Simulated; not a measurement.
Reactions of CH$_{6}$BrGaSi, SMILES `C[SiH2][GaH][Br]`.

Calculated with an electronic-structure code (gas phase, PBE0-D4/def2-TZVP geometries, no zero-point term in ΔE). CCSD(T)/CBS adds triple-zeta CCSD(T) − MP2 to the extrapolated MP2 energy (def2 sets, frozen cores). This one scheme is used for every species. For Br, Ga outer-core shells are correlated without core-valence functions, which leaves a few kJ/mol of doubt a bond. Scalar relativity is left out up to krypton. One conformer a species, not always the lowest. Close contacts that the SMILES don't draw, and that count in the energies: Br···B 2.28 Å in `BC(F)Br`.

Task: Order these by ΔE at CCSD(T)/CBS, lowest first. (An estimate is asked.)
A. `C[SiH2][GaH][Br]` + `[SiH3][SiH2]Cl` → `[Cl][GaH][Br]` + `C[SiH2][SiH2][SiH3]`
B. `C[SiH2][GaH][Br]` + `O[SiH2]O[SiH2]Cl` → `O[SiH2][GaH][Br]` + `C[SiH2]O[SiH2]Cl`
C. `C[SiH2][GaH][Br]` + `N[PH][AlH2]` → `C[SiH2]N[PH][AlH2]` + `[GaH2][Br]`
D. `C[SiH2][GaH][Br]` + `FBS` → `C[SiH2]B(F)S` + `[GaH2][Br]`
E. `C[SiH2][GaH][Br]` + `[GaH3]` → `C[SiH2][GaH2]` + `[GaH2][Br]`
F. `C[SiH2][GaH][Br]` + `[SiH3]S` → `C[SiH2]S[SiH3]` + `[GaH2][Br]`
G. `C[SiH2][GaH][Br]` + `B[C@@H](F)[C@H](O)F` → `C[SiH2][GaH][CH](O)F` + `BC(F)Br`
H. `C[SiH2][GaH][Br]` + H₂O → `O[SiH2][GaH][Br]` + CH₄

Result: H (-19.1 kcal/mol), F (-10.5 kcal/mol), C (-8.1 kcal/mol), A (-3.0 kcal/mol), E (+2.3 kcal/mol), B (+6.9 kcal/mol), D (+10.8 kcal/mol), G (+45.5 kcal/mol).

Largest T1 diagnostic: 0.014, for `FBS`.

Wall-clock times of runs on species here (3 to 14 atoms): PBE0-D4/def2-TZVP relaxation (21 runs), 0.8 s to 3.2 min each on 2 to 4 threads, plus one NVIDIA H100 GPU for one of the runs; PBE0-D4/def2-TZVP vibrational analysis (20 runs), 0.8 s to 5.6 min each on 2 to 4 threads, plus one NVIDIA H100 GPU for one of the runs. They ran on various AMD EPYC and Arm Neoverse processors (where recorded). Some hosts and some GPUs were shared, and the program was a development build.
